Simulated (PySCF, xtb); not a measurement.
B(H)2(OH)(HNMe2) (C2H10BNO), SMILES BO.CNC (of its parts, which are bonded in the computed structure), neutral, multiplicity 1. Atoms are numbered in the order given.

```xyz
15

B     -0.5138    -0.4598    -1.0066
H      0.4206    -1.1991    -1.3366
H     -1.5751    -1.0535    -0.8056
O     -0.6682     0.7513    -1.7530
H      0.0330     0.8457    -2.3989
C      1.1057     0.8356     0.5712
N     -0.1008     0.0098     0.5537
C     -0.0317    -1.1324     1.4619
H      1.3054     1.2483     1.5725
H      1.9564     0.2159     0.2547
H      0.9687     1.6457    -0.1556
H     -0.8933     0.5982     0.8193
H      0.1640    -0.8163     2.4984
H      0.7743    -1.7984     1.1256
H     -0.9779    -1.6856     1.4085
```

Coordinates come from a PBE0-D3(BJ)/def2-SVP optimisation. The structure was generated by enumeration; whether it is a known compound was not checked.

These are C-PCM-B3LYP/def2-SVP in PySCF values and carry that method's errors.

The values are the electrostatic part of the solvation free energy, E(continuum) − E(gas) at the gas-phase geometry, in a cavity of scaled van der Waals radii (PySCF's table); cavitation and dispersion terms are not included. In vacuum the orbital gap is 7.38 eV. The dipole moment in vacuum is 4.69 D.

Computed values in water (ε = 78.36), chloroform (ε = 4.71), acetonitrile (ε = 35.69):
```csv
solvent,ε,ΔG(elec) (kcal/mol),dipole (D),gap (eV)
water,78.36,-10.8,5.77,8.44
chloroform,4.71,-8.3,5.51,8.21
acetonitrile,35.69,-10.6,5.75,8.42
```

For comparison, GFN2-xTB/ALPB(water) (xtb, at the GFN2-xTB geometry, all terms of that model) gives -10.8 kcal/mol.
